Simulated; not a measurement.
Basis sets compared for (Cl2In-mu-OiPr)2 (C6H14Cl4In2O2). Total charge 0; singlet. Geometry PBE-D4/def2-SVP. The program on 2 threads of AMD EPYC 7R13 on a shared host and a share (18 GiB) of an NVIDIA H100 80GB HBM3; times are rough, and most runs start from earlier orbitals.

Cartesian coordinates in Å:
```
In 0.040 1.593 -0.954
Cl -2.119 2.364 -1.511
Cl 1.950 2.740 -1.723
O 0.235 -0.539 -1.122
C 0.775 -1.252 -2.261
C 0.250 -2.683 -2.222
C 0.387 -0.502 -3.530
In 0.525 -1.137 0.923
Cl 2.762 -1.816 1.225
Cl -1.262 -2.366 1.855
O 0.252 0.989 1.100
C -0.298 1.634 2.277
C -1.821 1.558 2.278
C 0.336 0.993 3.506
H 1.886 -1.265 -2.171
H 0.661 -3.274 -3.065
H 0.555 -3.195 -1.285
H -0.857 -2.695 -2.283
H 0.764 -1.029 -4.429
H 0.836 0.514 -3.541
H -0.716 -0.415 -3.614
H 0.026 2.698 2.220
H -2.237 2.089 3.159
H -2.247 2.022 1.366
H -2.156 0.501 2.321
H 1.442 1.028 3.447
H 0.019 1.513 4.432
H 0.009 -0.067 3.602
```

In the def2 sets In takes a core potential; there is no spin–orbit coupling. Single mean-field runs in def2-TZVP are fitted with def2-universal-jkfit.

Binding counts from free atoms (In doublet, Cl doublet, O triplet, C triplet, H doublet) in the same basis, without a counterpoise term.

```csv
level,functions,energy (Eh),HOMO (eV),LUMO (eV),binding per atom (eV),wall time
PBE-D4/def2-SVP,306,-2606.8150,-7.20,-3.34,3.97,6.5 s
PBE0-D4/def2-SVP,306,-2607.0165,-8.75,-2.50,3.91,4.6 s
```

Q: Estimate the rows for PBE-D4/def2-TZVP, PBE0-D4/def2-TZVP.

A: 
```tsv
level	functions	energy (Eh)	HOMO (eV)	LUMO (eV)	binding per atom (eV)	wall time
PBE-D4/def2-TZVP	580	-2607.8968	-7.36	-3.52	3.92	7 s
PBE0-D4/def2-TZVP	580	-2608.0813	-8.86	-2.64	3.87	5 s
```
